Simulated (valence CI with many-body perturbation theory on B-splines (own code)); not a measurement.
**Mt⁴⁴⁺: E2, M1 decay**

Level of theory: valence CI with perturbative core correlation (CI+MBPT): five valence electrons over a frozen Dirac-Fock core [Kr] 4d10 4f14, radial functions for each j: 9 s, 9 p, 8 d, 6 f, 3 g, 1 h, with the one-electron correlation potential Σ1 (screened to all orders), the two-electron term Σ2, the three-electron term Σ3, Breit, model QED; selected single and double excitations, second order for the rest (own B-spline code, finite nucleus).

No measured spectrum was set against this ion. As an estimate, large intervals hold to a few tenths of a per cent, small ones and those within an open d or f shell to about a per cent. The list stops below the first excitations out of the core. The start configuration was taken from a lighter ion of the sequence.

Lines 1 to 6 of 6 in falling wavelength, among levels below 2784000 cm⁻¹, chosen from the decays that carry over 1 % of a level's rate. Wavelengths and rates use the calculated energies. Electric multipoles are in the length gauge, E1 and E2 with the static RPA response of the core. S is in atomic units (e²a₀⁴ for E2 and M2, e²a₀⁶ for E3), for M1 in squared Bohr magnetons. Weak lines are less certain than strong ones. Lines between different terms over intervals too small for the method are left out, as are lines whose strength nearly cancels.

Levels are named by their leading jj configuration (3d3/2^4 stands for four electrons in 3d with j = 3/2), which in mixed levels can hold well under half, so a name can repeat and another be missing.

| λ vac (nm) | Upper | Lower | Type | A (s⁻¹) | S (a.u.) |
| --- | --- | --- | --- | --- | --- |
| 5.714 | (5s^2 5p1/2 5p3/2^2) J=3/2 | (5s^2 5p1/2^2 5p3/2) J=3/2 | M1 | 8.57e+07 | 2.37e+00 |
| 5.714 | (5s^2 5p1/2 5p3/2^2) J=3/2 | (5s^2 5p1/2^2 5p3/2) J=3/2 | E2 | 8.50e+06 | 1.85e-02 |
| 5.605 | (5s^2 5p1/2 5p3/2^2) J=5/2 | (5s^2 5p1/2^2 5p3/2) J=3/2 | E2 | 3.12e+07 | 9.26e-02 |
| 5.605 | (5s^2 5p1/2 5p3/2^2) J=5/2 | (5s^2 5p1/2^2 5p3/2) J=3/2 | M1 | 1.45e+07 | 5.67e-01 |
| 5.461 | (5s^2 5p1/2 5p3/2^2) J=1/2 | (5s^2 5p1/2^2 5p3/2) J=3/2 | M1 | 4.69e+07 | 5.66e-01 |
| 5.461 | (5s^2 5p1/2 5p3/2^2) J=1/2 | (5s^2 5p1/2^2 5p3/2) J=3/2 | E2 | 2.48e+07 | 2.15e-02 |

The run behind this took 2 min (wall time) on one thread of Arm Neoverse V2. The host was shared with other jobs, which can slow a run.
